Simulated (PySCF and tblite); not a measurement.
Results of a calculation; reference values are marked as such.
System: C2H8B2N2, numbered as in [CH2:1]=[CH:2][BH:3][NH:4][BH:5][NH2:6].

Motion: rotation about the B5–N4 bond (torsion N6–B5–N4–B3 from 0° to 180°, rising). GFN2-xTB gives an electronic barrier of 7.4 kcal/mol and a reaction energy of -0.2 kcal/mol.

Task: What does BP86/pcSseg-1 + D3(BJ) give on GFN2-xTB geometries?

Result: A barrier of 9.2 kcal/mol, 1.8 above the tight-binding barrier (from unrounded values), a reaction energy of 0.3 kcal/mol and, with GFN2-xTB thermal terms, ΔG‡(298 K) = 8.8 kcal/mol and k = 4.3×10⁶ s⁻¹ (2 equivalent paths).

Programs: tblite and PySCF.

Run time: the calculation behind this (14 atoms in its input) took 50 s (wall time) on one thread of Intel Xeon 6975P-C, with a peak memory of 0.58 GiB. The host was shared with other jobs.
